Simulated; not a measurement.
Reactions of CH₄FOSb, SMILES `C[O][SbH][F]`.

Gas-phase electronic energies from the program, PBE0-D4/def2-TZVP geometries. CCSD(T)/CBS is the MP2 limit (def2-TZVPP, def2-QZVPP) plus CCSD(T) − MP2 in def2-TZVPP, frozen cores. This one scheme is used for every species. Open shells (•) are unrestricted, without spin–orbit coupling. Elements past krypton have def2 core potentials. For Sb, Se outer-core shells are correlated without core-valence functions, which leaves a few kJ/mol of doubt a bond. Scalar relativity is left out up to krypton. One conformer a species, not always the lowest.

```csv
reaction,HF/CBS(def2) (kcal/mol)
`C[O][SbH][F]` + `F[C](F)F`• → `C[O][Sb][F]`• + `FC(F)F`,-39.8
`C[O][SbH][F]` + H₂S → `[F][SbH][SH]` + CH₃OH,-5.4
`C[O][SbH][F]` + NH₃ → `C[O][SbH][NH2]` + H–F,18.9
`C[O][SbH][F]` + H₂Se → `[F][SbH][SeH]` + CH₃OH,-9.5
`C[O][SbH][F]` + `[SiH3]`• → `C[O][Sb][F]`• + SiH₄,-27.2
```

Q: Give the CCSD(T)/CBS values in the same order. (Estimate.)

A: Computed: -43.7, -5.2, 14.5, -9.5, -26.5 kcal/mol.

Largest T1 diagnostic: 0.017, for `C[O][Sb][F]`•.

Wall times of runs on species here (2 to 10 atoms): PBE0-D4/def2-TZVPP single point (14 runs), 0.15 to 2.6 s each; PBE0-D4/def2-TZVP vibrational analysis (13 runs), 1.2 s to 1.7 min each. They ran on 2 to 4 threads of various AMD EPYC and Arm Neoverse processors (where recorded). Some hosts were shared, and the program was a development build.
